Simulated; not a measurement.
The numbers below are computed, except where a source is named.
Kr+, configuration [Ar] 3d10 4s2 4p5 (the NIST ground configuration).

Code: a radial shooting solver on a logarithmic mesh with Libxc functionals. Model: non-relativistic Kohn-Sham, SCAN, spin-polarised, spherical densities, point nucleus; open shells are filled with parallel spins first; meta-GGA in the generalised Kohn-Sham scheme.

Energy parts (Ry):
| part | energy |
|---|---|
| total | -5507.03132 |
| kinetic | 5504.00060 |
| electron-nucleus | -13134.68278 |
| Hartree | 2314.54882 |
| exchange-correlation | -190.89796 |

Orbitals (lengths in bohr, moments of r in powers of bohr; r(90%) holds 90 % of the orbital's charge):
orbital,occ.,eigenvalue (Ry),<r^4>,r(90%),<r^2>
1s up,1,-1025.039,0.00001482,0.0756,0.002415
1s down,1,-1025.032,0.00001482,0.0756,0.002415
2s up,1,-134.7431,0.002956,0.289,0.04144
2s down,1,-134.7404,0.002956,0.289,0.04144
2p up,3,-121.7797,0.002044,0.263,0.03201
2p down,3,-121.7732,0.002044,0.263,0.03201
3s up,1,-20.05629,0.1769,0.801,0.3348
3s down,1,-20.04965,0.1767,0.801,0.3347
3p up,3,-15.39640,0.2018,0.828,0.3465
3p down,3,-15.38768,0.2012,0.828,0.3463
3d up,5,-7.11127,0.3028,0.905,0.3772
3d down,5,-7.09943,0.2992,0.903,0.3759
4s up,1,-2.54190,12.39,2.32,2.811
4s down,1,-2.45290,12.64,2.33,2.832
4p up,3,-1.50655,24.15,2.74,3.822
4p down,2,-1.42368,25.41,2.78,3.896

The highest occupied level is 4p down at -19.370 eV. The spin density at the nucleus is 0.1927 e/bohr^3 (1s -0.0995, 2s 0.0647, 3s 0.1803, 4s 0.0472), a Fermi contact field of 10.1 T. Virial ratio -V/T = 2.00055. The electron density at the nucleus is 3.224e+04 e/bohr^3. Summed over all electrons, <r^2> = 31.69 bohr^2, which gives a Langevin (diamagnetic) susceptibility term of -25.1 x 10^-6 cm^3/mol. The density falls to 0.001 e/bohr^3 at r = 3.72 bohr. Spin moment in Bohr magnetons: 1.

Time and hardware: the calculation behind this took 0.15 s (wall time) on one thread (processor not recorded).
